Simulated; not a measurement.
Valence configurations of Rf+ (all share [Rn]). All-electron calculation, Dirac Kohn-Sham, PBE, spin-unpolarised, spherical densities, finite nucleus; open shells fill j = l - 1/2 first; Fermi nuclear charge, rms radius 5.95 fm (estimated from 0.836 A^(1/3) + 0.57 fm). Program: a radial shooting solver on a logarithmic mesh with Libxc functionals. Energies are relative to 5f14 6d1 7s2; eigenvalues in eV.

valence               E (eV)  e(5f5/2)  e(5f7/2)  e(6d3/2)  e(7p1/2)  e(7p3/2)
5f14 6d1 7s2           0.000   -26.928   -23.943    -9.932         -         -
5f14 6d0.5 7s2 7p0.5   1.225   -28.391   -25.402   -10.896    -8.227         -
5f14 6d2 7s1           2.593   -25.320   -22.339    -8.968         -         -
5f14 6d1.5 7s1 7p0.5   3.554   -26.683   -23.699    -9.874    -7.752         -
5f14 6d1 7s1 7p1       4.720   -28.093   -25.106   -10.803    -8.261         -
5f13 6d2 7s2          15.883   -32.123   -29.023   -11.253         -         -
5f13 6d4              20.098   -28.774   -25.683    -9.213         -         -
5f12 6d3 7s2          35.569   -37.334   -34.120   -12.504         -         -
5f12 6d3 7s1 7p1      40.804   -38.438   -35.222   -13.377    -8.873         -
5f12 6d0.5 7s2 7p2.5  50.696   -45.736   -42.500   -18.163   -11.172    -8.359

NIST lists [Rn] 5f14 6d1 7s2 as the ground configuration; this level of theory agrees among the configurations tried. The energies are those of spherical spin-averaged densities, not of single terms.

Cost: 10 timed runs behind this took 0.15 to 0.18 s of wall time each (median 0.17 s), on one thread (processor not recorded).
